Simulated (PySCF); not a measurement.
C₂H₃O₂ (SMILES [CH2-]C(=O)O), charge -1, singlet, at the geometry optimised at the base level. Base run: HF/6-31G, frequencies in PySCF.

Input for PySCF:
```python
from pyscf import gto, scf
from pyscf.hessian import thermo

mol = gto.Mole()
mol.atom = '''
    C     0.115357    0.042026   -0.049721
    O     0.252941    1.228008   -0.496528
    O    -1.196777   -0.229448    0.445372
    H    -1.700116    0.569899    0.327062
    C     0.981937   -0.998522    0.039456
    H     0.678054   -1.939216    0.453591
    H     1.988993   -0.880184   -0.309815
'''
mol.basis = '6-31g'
mol.charge = -1
mol.spin = 0
mol.verbose = 3
mol.build()

mf = scf.RHF(mol)
mf.kernel()
hess = mf.Hessian().kernel()
freq = thermo.harmonic_analysis(mf.mol, hess)
print('frequencies / cm-1', freq['freq_wavenumber'].round(1))
th = thermo.thermo(mf, freq['freq_au'], 298.15, 101325)
thermo.dump_thermo(mf.mol, th)
```

The base run was repeated with changes; each row names its change, and settings that it needs were set with it.

```tsv
change	lowest frequency (cm⁻¹, imaginary negative)	highest frequency (cm⁻¹)	ZPE (kcal/mol)	G - E (kcal/mol)	S (cal/mol/K)	symmetry number
base	487	4013	32.42	16.13	64.7	1
isotope = D at atom 4	364	3409	30.16	-	-	-
basis, same geometry = STO-3G	-757	4677	33.96	17.64	64.9	1
geometry = optimised, then displaced by 0.05 Å	-444	3831	31.35	15.05	64.6	1
basis, same geometry = cc-pVDZ	419	4060	31.84	15.48	65.4	1
pressure (Pa) = 1000000	487	4013	32.42	17.49	60.2	1
geometry = the start, not optimised at this level	507	3833	32.55	16.30	64.4	1
temperature (K) = 1000	487	4013	32.42	-39.53	91.4	1
rotations projected out = off	-1	4013	32.42	12.46	79.0	1
```

Harmonic values, unscaled, for an ideal gas; the base geometry was optimised at the base level, and rows that don't name a geometry use it. Rows with another basis or geometry are not at a stationary point of their level, and imaginary modes are left out of ZPE, G and S. With rotations not projected out, any rotation that comes out at a small real frequency is counted again as a vibration, so that row's shifts in S and G are an artefact whose size is set by numerical noise.
